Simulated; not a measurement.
At V, configuration [Hg] 6p1 (the NIST ground configuration). Calculated with a radial shooting solver on a logarithmic mesh with Libxc functionals: scalar-relativistic Kohn-Sham, PBE, spin-polarised, spherical densities, finite nucleus; open shells are filled with parallel spins first (spin-orbit coupling, left out, can overturn this in heavy ions); Fermi nuclear charge, rms radius 5.5391 fm.

Local quantities along the radius. ELF = 1/(1 + alpha^2) is the electron localisation function; alpha = (tau - tau_W)/tau_unif compares the Pauli kinetic energy density with that of the uniform gas (summed over spins). tau is taken from the large components.

```
   r/bohr * ELF (the largest magnitude, 0.999, reaches the edge; | marks zero)
 0.001065 |                                                      *
 0.001432 |                                                      *
 0.001941 |                                                      *
 0.002609 |                                                      *
 0.003508 |                                                      *
 0.004717 |                                                      *
 0.006342 |                                                     *
 0.008526 |                                                    *
  0.01146 |                                              *
  0.01554 |                             *
  0.02089 |                  *
  0.02808 |                       *
  0.03776 |                                     *
  0.05076 |                                       *
  0.06825 |                         *
  0.09176 |                    *
   0.1244 |                                   *
   0.1672 |                                  *
   0.2248 |               *
   0.3022 |                                *
   0.4063 |                                     *
   0.5463 |                   *
   0.7345 |                         *
   0.9954 |                                    *
    1.338 |                         *
    1.799 |                    *
    2.419 |                        *
    3.252 |             *
    4.373 |*
    5.879 *
```

On this mesh the ELF has minima near r = 0.021, 0.079, 0.22, 0.64, 1.8 bohr, which separate the shells, and maxima near 0.044 (0.74), 0.14 (0.71), 0.35 (0.71), 1.00 (0.67), 2.4 (0.45).

Time and hardware: the run behind this took 0.39 s of wall time on one thread (processor not recorded).
